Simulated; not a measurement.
Reactions of CH9NOSi2, SMILES `C[SiH](N)O[SiH3]`.

Isolated molecules relaxed with PBE0-D4/def2-TZVP; ΔE leaves out vibrations. CCSD(T)/CBS is the MP2 limit (def2-TZVPP, def2-QZVPP) plus CCSD(T) − MP2 in def2-TZVPP, frozen cores. This one scheme is used for every species. For Ga, Ge outer-core shells are correlated without core-valence functions, which leaves a few kJ/mol of doubt a bond. Scalar relativity is left out up to krypton. One conformer a species, not always the lowest.

```json
{"reaction": "`C[SiH](N)O[SiH3]` + `F[CH]([AlH2])[SiH3]` → `N[SiH]([SiH3])O[SiH3]` + `C[CH](F)[AlH2]`", "CCSD/CBS(def2) (eV)": "0.46", "CCSD(T)/CBS(def2) (eV)": "0.46"}
{"reaction": "`C[SiH](N)O[SiH3]` + `[NH2][GaH2]` → `C[NH][GaH2]` + `N[SiH2]O[SiH3]`", "CCSD/CBS(def2) (eV)": "0.95", "CCSD(T)/CBS(def2) (eV)": "0.95"}
{"reaction": "`C[SiH](N)O[SiH3]` + `C[SiH2]O` → `C[SiH](N)O` + `C[SiH2]O[SiH3]`", "CCSD/CBS(def2) (eV)": "-0.01", "CCSD(T)/CBS(def2) (eV)": "0.00"}
{"reaction": "`C[SiH](N)O[SiH3]` + `C=C[SiH](O)O` → `C=C[SiH](C)O[SiH3]` + `N[SiH](O)O`", "CCSD/CBS(def2) (eV)": "-0.03", "CCSD(T)/CBS(def2) (eV)": "-0.03"}
{"reaction": "`C[SiH](N)O[SiH3]` + `F[SiH2]P` → `C[SiH](F)P` + `N[SiH2]O[SiH3]`", "CCSD/CBS(def2) (eV)": "-0.01", "CCSD(T)/CBS(def2) (eV)": "-0.01"}
{"reaction": "`C[SiH](N)O[SiH3]` + `B[SiH2]CN` → `B[SiH2][SiH](C)N` + `NCO[SiH3]`", "CCSD/CBS(def2) (eV)": "1.80", "CCSD(T)/CBS(def2) (eV)": "1.74"}
{"reaction": "`C[SiH](N)O[SiH3]` + `[OH][Ge][Cl]` → `[SiH3][O][Ge][Cl]` + `C[SiH](N)O`", "CCSD/CBS(def2) (eV)": "0.11", "CCSD(T)/CBS(def2) (eV)": "0.10"}
```

Largest T1 diagnostic: 0.015, for `C[NH][GaH2]`.

Wall-clock times of runs on species here (4 to 16 atoms): PBE0-D4/def2-TZVPP single point (20 runs), 0.45 to 8 s each on 2 to 4 threads, plus one NVIDIA H100 GPU for 3 of the runs; PBE0-D4/def2-TZVP vibrational analysis (17 runs), 11 s to 7.6 min each on 2 to 4 threads, plus one NVIDIA H100 GPU for one of the runs. They ran on various AMD EPYC and Arm Neoverse processors (where recorded). Some hosts and some GPUs were shared with other jobs. The program was a development build.
